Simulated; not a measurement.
Reactions of C$_{2}$H$_{4}$ClFSSi, SMILES `CC(=S)[SiH](F)Cl`.

Isolated molecules relaxed with PBE0-D4/def2-TZVP; ΔE leaves out vibrations. CCSD(T)/CBS is the MP2 limit (def2-TZVPP, def2-QZVPP) plus CCSD(T) − MP2 in def2-TZVPP, frozen cores. This one scheme is used for every species. DFT in def2-TZVPP. For Ge, Se outer-core shells are correlated without core-valence functions, which leaves a few kJ/mol of doubt a bond. Scalar relativity is left out up to krypton. One conformer a species, not always the lowest.

| reaction | CCSD(T)/CBS(def2) (kJ/mol) |
| --- | --- |
| `CC(=S)[SiH](F)Cl` + `[NH2][GeH2][Cl]` → `F[SiH](Cl)[NH][GeH2][Cl]` + `CC=S` | -76 |
| `CC(=S)[SiH](F)Cl` + `O[SiH3]` → `F[SiH](Cl)O[SiH3]` + `CC=S` | -132 |
| `CC(=S)[SiH](F)Cl` + NH₃ → `CC(N)=S` + `F[SiH2]Cl` | ? |
| `CC(=S)[SiH](F)Cl` + `C=N` → `C=NC(C)=S` + `F[SiH2]Cl` | 12 |
| `CC(=S)[SiH](F)Cl` + `C[SeH]` → `C[Se][SiH](F)Cl` + `CC=S` | -60 |

Task: Fill in the missing values. (An estimate is asked.)

Result: the program gave: `CC(=S)[SiH](F)Cl` + NH₃ → `CC(N)=S` + `F[SiH2]Cl`: -8.9 kJ/mol.

Largest T1 diagnostic: 0.017, for `C=NC(C)=S`.

Wall-clock times of runs on species here: PBE0-D4/def2-TZVP vibrational analysis (12 runs), 7.5 s to 8 min each. They ran on 2 to 4 threads of various AMD EPYC and Arm Neoverse processors (where recorded). Some shared hosts; development build.
